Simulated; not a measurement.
H2ClF2GaO (SMILES O.[F][Ga]([F])[Cl]), singlet, geometry from GFN2-xTB (such geometries of metal compounds can be far from the true shape); SC-NEVPT2/STO-3G, CASSCF(4,3) run with an electronic-structure code.

The input:
Input:
```yaml
crystal:
  periodic: [false, false, false]
  atoms:
    - {symbol: Ga, position_ang: [0.13954374, 0.07634560, 0.11641820]}
    - {symbol: F, position_ang: [1.71941911, -0.71169695, -0.03043911]}
    - {symbol: F, position_ang: [-0.27014620, 0.13436281, 1.83837910]}
    - {symbol: Cl, position_ang: [-0.63800547, 1.35750856, -1.29949635]}
    - {symbol: O, position_ang: [-0.69790721, -1.95207013, 0.14556987]}
    - {symbol: H, position_ang: [-0.98889050, -2.08444303, 1.05976510]}
    - {symbol: H, position_ang: [0.04892923, -2.54734795, -0.01331018]}
basis:
  gaussian:
    orbitals: STO-3G
magnetization: {spin_polarized: false}
correlation: {method: sc_nevpt2, electrons: all, active_space: {window: {electrons: 4, orbitals: 3}}}
```

What the program printed (banner, timings and long lists left out):

```
Functional definition: HF
531 factors; integrals over basis functions are off by at most 3.7e-5 eV
mean field evaluation 1: about -71470.5555 eV, gradient 2.6e1 eV
mean field evaluation 2: about -71470.6320 eV, gradient 2.6e1 eV
mean field evaluation 4: about -71474.2007 eV, gradient 2.0e0 eV
mean field evaluation 8: about -71474.2330 eV, gradient 9.9e-4 eV
mean field -71474.23300282 eV, -2626.6296158785 hartree, gradient 1.7e-6 eV, S^2 0.000000; 0 other end points of the search recorded, 0 dependent functions left out
reference -71474.23300282 eV, -2626.6296158785 hartree; 38, 38 occupied and 6, 6 virtual orbitals, 531 factors
state -71474.69340817 eV, -2626.6465354631 hartree
state -71474.69340817 eV, -2626.6465354631 hartree; corrected -71477.60366214 eV, -2626.7534853238 hartree
Total energy: -71477.60366214 eV, -2626.7534853238 hartree
```
